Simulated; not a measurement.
Values are calculated unless marked as measured or tabulated.
All-electron atom: Hg V in [Kr] 4d10 4f14 5s1 5p6 5d8 6d1 (not the ground configuration).

Code: a radial shooting solver on a logarithmic mesh with Libxc functionals. Model: scalar-relativistic Kohn-Sham, MS2 meta-GGA, spin-unpolarised, spherical densities, finite nucleus; meta-GGA in the generalised Kohn-Sham scheme; Fermi nuclear charge, rms radius 5.4648 fm.

Energy parts (hartree):
part                       energy
total                 -19607.6626
kinetic                21999.0426
electron-nucleus      -48663.9407
Hartree                 7423.8251
exchange-correlation    -366.5896

Orbitals (lengths in bohr, moments of r in powers of bohr; <r^-3> diverges for s and p1/2):
orbital  occ.  eigenvalue (hartree)   <1/r>       <r^4>      <r^2>  <r^-3>
1s          2             -3059.705   97.56   3.993e-07  0.0003807       -
2s          2             -544.6369   22.90  0.00005815   0.005791       -
2p          6             -469.8565   20.28  0.00004761   0.004898   26780
3s          2             -131.2565   8.492    0.002093    0.03727       -
3p          6             -109.5842   7.722    0.002316    0.03845    6153
3d         10             -86.79554   7.257    0.001784    0.03189   758.2
4s          2             -30.83344   3.639     0.04637     0.1795       -
4p          6             -23.71180   3.285     0.06201     0.2050    1487
4d         10             -15.24783   2.949     0.08493     0.2320   161.4
4f         14              -5.89135   2.541      0.1531     0.2775   31.86
5s          1              -6.62096   1.515       1.136     0.8915       -
5p          6              -4.67468   1.307       1.952      1.154   269.6
5d          8              -2.41686   1.008       5.641      1.890   20.35
6s          0              -1.84462  0.6322       30.63      4.650       -
6p          0              -1.38871  0.5227       62.43      6.633   44.87
6d          1              -0.88710  0.3855       206.0      12.10   3.182

The highest occupied level is 6d at -24.139 eV. The configuration is held as typed, so some empty levels lie below it. Summed over all electrons, <r^2> = 43.50 bohr^2, which gives a Langevin (diamagnetic) susceptibility term of -34.5 x 10^-6 cm^3/mol. The electron density at the nucleus is 2.497e+06 e/bohr^3 (large components only).

Cost: the calculation behind this needed 0.13 s of wall time on one thread (processor not recorded).
